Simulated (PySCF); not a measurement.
Start geometry of trans-Pt(CN)2(CNMe)2 (`C[N+]#[C-]->[Pt]([C]#N)([C]#N)<-[C-]#[N+]C`) from GFN2-xTB (Å):
```
atom  x, y, z in Å
Pt1    0.055   -0.077    0.011
C2     1.964   -0.016   -0.025
N3     3.070   -0.013   -0.055
C4     0.094    1.912   -0.008
N5    -0.014    3.048   -0.029
C6    -0.015    4.470   -0.009
H7    -0.065    4.811    1.025
H8    -0.803    4.835   -0.605
H9     0.926    4.834   -0.376
C10   -2.002   -0.005    0.044
N11   -3.169   -0.002    0.047
C12    0.014   -1.903    0.017
N13   -0.083   -3.037   -0.028
C14   -0.037   -4.448    0.026
H15   -0.055   -4.849   -1.023
H16   -0.849   -4.783    0.588
H17    0.942   -4.778    0.460
```

Q: What comes out of this run: PBE0-D3(BJ)/def2-SVP geometry optimisation, gas phase, def2 core potentials past Kr (PySCF 2.14.0)?

A: 
```
atom  x, y, z in Å
Pt1   -0.0113    0.0001    0.0034
C2     2.0021   -0.0059   -0.0323
N3     3.1654   -0.0103   -0.0528
C4    -0.0028    1.9574    0.0026
N5     0.0079    3.1167    0.0005
C6     0.0227    4.5225   -0.0039
H7    -0.0866    4.8950    1.0245
H8    -0.8098    4.8989   -0.6149
H9     0.9748    4.8807   -0.4201
C10   -2.0245    0.0061    0.0394
N11   -3.1878    0.0102    0.0608
C12   -0.0150   -1.9574    0.0043
N13   -0.0151   -3.1167    0.0067
C14   -0.0125   -4.5227    0.0109
H15   -0.0826   -4.8939   -1.0213
H16   -0.8722   -4.8921    0.5873
H17    0.9189   -4.8890    0.4650
```

The energy falls by 18.4 kcal/mol over 9 energy and gradient evaluations, the largest force component goes from 0.1674 to 1.5e-04 Eh/bohr, and the atoms move by 0.082 Å rms after alignment. The bond that changes most is Pt1–C12 (ends: platinum bonded to 4 C; carbon bonded to N and Pt), which lengthens by 0.131 Å. Bonds longer at the end by more than 0.005 Å: 9 of 16; shorter: 6. Among the angles that change most is C12–N13–C14, from 171.9° to 179.9°. Rotational constants go from 1351, 522.2, 378.5 to 1308, 504.0, 365.5 MHz. The orientation of the end geometry is arbitrary; only internal coordinates are fixed.

The run used 202 basis functions and 73 SCF cycles in all. The run took 5.3 min wall on Arm Neoverse V1, one thread, no GPU (shared host), and the process peaked at 0.99 GiB of memory.

PBE0-D3(BJ)/def2-SVP frequencies: not computed here.
